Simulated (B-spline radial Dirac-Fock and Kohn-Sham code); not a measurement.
**Radiative decay of the L2 hole in Fr⁴⁺**

System: francium as Fr⁴⁺, configuration [Xe] 4f14 5d10 6s2 6p3.

Input of the calculation (task.json; shells as n, l, electrons):

```json
{"items": [{
  "Z": 87,
  "q": 4,
  "cfg": [[1, 0, 2], [2, 0, 2], [2, 1, 6], [3, 0, 2], [3, 1, 6], [3, 2, 10], [4, 0, 2], [4, 1, 6], [4, 2, 10], [4, 3, 14], [5, 0, 2], [5, 1, 6], [5, 2, 10], [6, 0, 2], [6, 1, 3]],
  "A": 223,
  "rrms": 5.6951,
  "do": ["binding", "quiet", "decay"],
  "holes": ["K", "L1", "L2", "L3", "M1", "M2", "M3", "M4", "M5", "N1", "N2", "N3", "N4", "N5", "N6", "N7"]
}]}
```

Run with: `python xray_run.py task.json out`

The computed values come from a radial atomic solver: independent-particle rates on relativistic LDA orbitals of the hole state (multipoles up to L = 3, Coulomb Auger matrix elements, transition energies from Dirac-Fock).

```csv
line,multipole,energy (eV),width (meV),share (%)
Lη (L2-M1),E1,13246.2,66.4,2.08
L2-M3,E2,14237.2,3.07,0.0961
Lβ1 (L2-M4),E1,14768.8,2480,77.5
Lγ5 (L2-N1),E1,16744.2,17.7,0.555
L2-N3,E2,17059.7,0.890,0.0279
Lγ1 (L2-N4),E1,17297.6,530,16.6
L2-N6,E2,17642.3,2.81,0.0880
L2-O1,E1,17664.6,4.30,0.135
Lγ6 (L2-O4),E1,17840.9,90.6,2.84
L2-P1,E1,17879.2,0.883,0.0276
```

The listed lines hold 100.0 % of the radiative rate. The radiative width is 3.19 eV in the length form and 3.27 eV in the velocity form; the two differ because the transition energies are not eigenvalue differences of the potential that gave the orbitals.
